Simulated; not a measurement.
Mulliken charges of `FC1([SeH])C[SiH2]1` from r2SCAN/def2-TZVPP (PBE0-D4/def2-TZVP geometry).

| atom | x (Å) | y (Å) | z (Å) | charge (e) |
| --- | --- | --- | --- | --- |
| F1 | -0.710 | -0.935 | 1.563 | -0.203 |
| C2 | 0.064 | -0.411 | 0.559 | 0.115 |
| Se3 | 1.941 | -0.768 | 0.769 | -0.068 |
| C4 | -0.455 | -0.709 | -0.847 | -0.258 |
| Si5 | -0.479 | 1.095 | -0.394 | 0.287 |
| H6 | 2.190 | 0.299 | 1.749 | 0.049 |
| H7 | 0.227 | -1.144 | -1.570 | 0.084 |
| H8 | -1.431 | -1.188 | -0.836 | 0.092 |
| H9 | -1.804 | 1.673 | -0.092 | -0.052 |
| H10 | 0.539 | 2.037 | -0.897 | -0.047 |

By hand: the dipole of these point charges (1 e Å = 4.8032 D).

Σ q r = (0.063, 0.318, -0.276) e Å, of length 0.426 e Å = 2.05 D.

How does the dipole of the full density compare? (Best estimate.)

The program gave: (-0.048, 0.274, -0.264) e Å, 1.84 D; the point charges give 1.11 times that, at 16° from its direction.

Point charges leave out the atoms' own dipoles, such as those of lone pairs, and Mulliken's split depends on the basis, so the close match here is no proof of good charges.

Wall-clock times of runs on this molecule (10 atoms): PBE0-D4/def2-TZVPP single point, 4.2 s; PBE0-D4/def2-TZVP relaxation, 37 s; PBE0-D4/def2-TZVP vibrational analysis, 3.4 min. They ran on 4 threads of Arm Neoverse V1 (where recorded). Some hosts were shared, and the program was a development build.
